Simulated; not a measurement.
The numbers below are computed, except where a source is named.
Neutral darmstadtium inside a hard spherical wall (all orbitals vanish at R), configuration held at [Rn] 5f14 6d9 7s1 and not refilled when levels cross. Level of theory: scalar-relativistic Kohn-Sham, PBE, spin-unpolarised, spherical densities, finite nucleus; Fermi nuclear charge, rms radius 6.05 fm (estimated from 0.836 A^(1/3) + 0.57 fm) (a radial shooting solver on a logarithmic mesh with Libxc functionals). Eigenvalues in eV, with the zero of energy where the potential of the charges vanishes at infinity; a dash marks a level that is unbound or too diffuse for the functional's potential to be trusted. A positive occupied level is held by the wall or, in an anion where self-interaction has pushed it up, behind a barrier. The pressure on the wall is -dE/dV.

\begin{tabular}{lrrrrrrrrr}
R (bohr) & E (hartree) & kinetic (hartree) & e(5f) & e(6p) & e(7s) & e(6d) & e(7p, empty) & e(7d, empty) & pressure (GPa) \\ \hline
free & -44674.2960 & 58205.138 & -55.705 & -52.685 & -7.965 & -5.708 & - & - & 0 \\
20 & -44674.2960 & 58205.138 & -55.705 & -52.685 & -7.965 & -5.708 & - & - & < 0.0001 \\
15 & -44674.2960 & 58205.138 & -55.705 & -52.685 & -7.965 & -5.708 & -0.849 & 1.469 & < 0.0001 \\
12 & -44674.2960 & 58205.138 & -55.704 & -52.684 & -7.964 & -5.707 & -0.808 & 2.137 & 0.000112 \\
10 & -44674.2959 & 58205.139 & -55.697 & -52.677 & -7.958 & -5.700 & -0.696 & 3.040 & 0.00259 \\
7 & -44674.2907 & 58205.186 & -55.442 & -52.430 & -7.757 & -5.482 & 0.263 & 6.997 & 0.354 \\
5 & -44674.2024 & 58205.759 & -53.415 & -50.515 & -5.975 & -3.773 & 4.429 & 17.445 & 13.0 \\
4 & -44673.8618 & 58207.536 & -49.039 & -46.530 & -1.456 & -0.009 & 12.769 & 33.447 & 101 \\
3.5 & -44673.3109 & 58210.101 & -44.306 & -42.366 & 4.321 & 4.287 & 22.598 & 49.824 & 317 \\
3 & -44671.9200 & 58216.199 & -35.989 & -35.236 & 16.500 & 12.464 & 42.165 & 79.135 & 1140 \\
1.5 & -44592.1177 & 58523.865 & 100.75 & 120.44 & 384.05 & 219.11 & 507.69 & 627.49 & 270000 \\
\end{tabular}

Time and hardware: 11 timed runs behind this took 0.21 to 0.24 s of wall time each (median 0.23 s), on one thread (processor not recorded).
